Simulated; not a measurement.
Ionisation ladder of selenium, from Se22+ to Se33+. Each ion is in the ground configuration listed by NIST, and IE = E(next ion) - E(this ion), with E = 0 for the bare nucleus. Calculated with a radial shooting solver on a logarithmic mesh with Libxc functionals: scalar-relativistic Kohn-Sham, r2SCAN, spin-polarised, spherical densities, finite nucleus; open shells are filled with parallel spins first; meta-GGA in the generalised Kohn-Sham scheme; Fermi nuclear charge, rms radius 4.14 fm.

species  configuration  E (hartree)  IE, Delta-SCF (eV)  <r> HOMO (bohr)  IE, NIST (eV)       kind  error (eV)
Se22+         [Ne] 3s2  -2131.44524              986.03            0.481            990  semi-emp.        -3.6
Se23+         [Ne] 3s1  -2095.20930              1036.2            0.476         1036.4  semi-emp.        -0.1
Se24+             [Ne]  -2057.12788              2560.3            0.167           2541  semi-emp.       +19.6
Se25+     [He] 2s2 2p5  -1963.03913              2687.4            0.165           2674  semi-emp.       +13.4
Se26+     [He] 2s2 2p4  -1864.27868              2811.7            0.163           2820  semi-emp.        -8.3
Se27+     [He] 2s2 2p3  -1760.95206              3001.6            0.160           2964  semi-emp.       +37.6
Se28+     [He] 2s2 2p2  -1650.64617              3137.3            0.158           3146  semi-emp.        -8.7
Se29+     [He] 2s2 2p1  -1535.35332              3269.8            0.156           3302  semi-emp.       -32.0
Se30+         [He] 2s2  -1415.18858              3502.0            0.181           3507  semi-emp.        -5.0
Se31+         [He] 2s1  -1286.49317              3637.3            0.180         3636.5     theory        +0.8
Se32+             [He]  -1152.82317             15391.3           0.0437        15367.5     theory       +23.8
Se33+              1s1   -587.20422             15978.6           0.0432        15968.1     theory       +10.5

Reference values: NIST Atomic Spectra Database (exp. = measured, semi-emp. = semi-empirical, theory = theoretical value adopted there). Errors are taken from the NIST values before rounding. The ionisation energy per charge of the ion left behind rises most, in proportion, at Se32+ ([He]), from 113.67 to 466.40 eV. Against the entries that are not theoretical the mean signed error is +0.1 % and the largest +1.3 %. Open shells are spherical and high-spin; term and fine-structure splittings are not resolved.

Cost: 12 timed runs behind this took 0.02 to 0.1 s of wall time each (median 0.07 s), on one thread (processor not recorded).
